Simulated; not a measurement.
The numbers below are computed, except where a source is named.
Question: Th II, configuration [Rn] 6d1 7s2. Code: a radial shooting solver on a logarithmic mesh with Libxc functionals. Model: Dirac Kohn-Sham, XLYP, spin-unpolarised, spherical densities, finite nucleus; open shells fill j = l - 1/2 first; Fermi nuclear charge, rms radius 5.7848 fm. Some entries of the table are withheld. Estimate them.

orbital  occ.  eigenvalue (hartree)  r(max) (bohr)  <1/r> (bohr^-1)
1s1/2       2             -4030.914       0.008452            117.8
2s1/2       2             -746.9451        0.05021              (1)
2p1/2       2             -720.4330        0.03601            29.64
2p3/2       4             -594.2458        0.04469            22.22
3s1/2       2             -187.3609         0.1415            10.82
3p1/2       2             -175.1635         0.1311            10.73
3p3/2       4             -146.2644         0.1484            8.776
3d3/2       4             -126.5335         0.1144            8.679
3d5/2       6             -120.6017         0.1190            8.275
4s1/2       2             -47.27857         0.3155            4.632
4p1/2       2             -41.79318         0.3116            4.525
4p3/2       4             -34.34487         0.3455            3.850
4d3/2       4             -25.49302         0.3337            3.668
4d5/2       6             -24.11517         0.3436            3.526
4f5/2       6             -12.50434         0.2941            3.248
4f7/2       8             -12.15311         0.2985            3.195
5s1/2       2             -10.60855         0.6610            2.036
5p1/2       2              -8.51529         0.6818            1.925
5p3/2       4              -6.80707         0.7537            1.678
5d3/2       4              -3.73262         0.8216            1.453
5d5/2       6              -3.48132         0.8456            1.401
6s1/2       2              -1.93577          1.413           0.8659
6p1/2       2                   (2)          1.543              (3)
6p3/2       4                   (4)          1.728              (5)
7s1/2       2              -0.36383          3.355           0.3377
6d3/2       1              -0.35393            (6)           0.4551
6d5/2       0              -0.33101            (7)           0.4357
7p1/2       0              -0.24063          4.003           0.2763
7p3/2       0              -0.20478          4.521           0.2450

Answer: 
(1) 2s1/2 <1/r> (bohr^-1): 29.66
(2) 6p1/2 eigenvalue (hartree): -1.32910
(3) 6p1/2 <1/r> (bohr^-1): 0.7686
(4) 6p3/2 eigenvalue (hartree): -1.03656
(5) 6p3/2 <1/r> (bohr^-1): 0.6691
(6) 6d3/2 r(max) (bohr): 2.314
(7) 6d5/2 r(max) (bohr): 2.407

The calculation behind this took 0.23 s of wall time on one thread (processor not recorded).
